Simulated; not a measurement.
Values are calculated unless marked as measured or tabulated.
Ionisation ladder of magnesium, from Mg to Mg7+. Each ion is in the ground configuration listed by NIST, and IE = E(next ion) - E(this ion). Level of theory: non-relativistic Kohn-Sham, TPSS, spin-polarised, spherical densities, point nucleus; open shells are filled with parallel spins first; meta-GGA in the generalised Kohn-Sham scheme (a radial shooting solver on a logarithmic mesh with Libxc functionals).

| species | configuration | E (hartree) | IE, Delta-SCF (eV) | -e(HOMO) (eV) | HOMO | <r> HOMO (bohr) | IE, NIST (eV) | kind | error (eV) |
|---|---|---|---|---|---|---|---|---|---|
| Mg | [Ne] 3s2 | -200.09278 | 7.550 | 4.756 | 3s | 3.18 | 7.646 | exp. | -0.096 |
| Mg+ | [Ne] 3s1 | -199.81533 | 15.081 | 11.848 | 3s up | 2.79 | 15.035 | exp. | +0.046 |
| Mg2+ | [Ne] | -199.26111 | 80.778 | 67.059 | 2p | 0.684 | 80.144 | exp. | +0.634 |
| Mg3+ | [He] 2s2 2p5 | -196.29259 | 109.78 | 94.916 | 2p down | 0.646 | 109.27 | semi-emp. | +0.5 |
| Mg4+ | [He] 2s2 2p4 | -192.25821 | 140.43 | 124.94 | 2p down | 0.615 | 141.33 | semi-emp. | -0.9 |
| Mg5+ | [He] 2s2 2p3 | -187.09732 | 187.82 | 169.29 | 2p up | 0.570 | 186.8 | semi-emp. | +1.1 |
| Mg6+ | [He] 2s2 2p2 | -180.19495 | 226.15 | 206.70 | 2p up | 0.545 | 225.0 | semi-emp. | +1.1 |
| Mg7+ | [He] 2s2 2p1 | -171.88396 | 265.62 | 245.82 | 2p up | 0.524 | 265.92 | semi-emp. | -0.3 |

Reference values: NIST Atomic Spectra Database (exp. = measured, semi-emp. = semi-empirical, theory = theoretical value adopted there). The ionisation energy per charge of the ion left behind rises most, in proportion, at Mg2+ ([Ne]), from 7.540 to 26.926 eV. Against the entries that are not theoretical the mean signed error is +0.1 % and the largest -1.3 %. Open shells are spherical and high-spin; term and fine-structure splittings are not resolved.

Timing: 9 timed runs behind this took 0.12 to 0.49 s of wall time each (median 0.16 s), on one thread (processor not recorded).
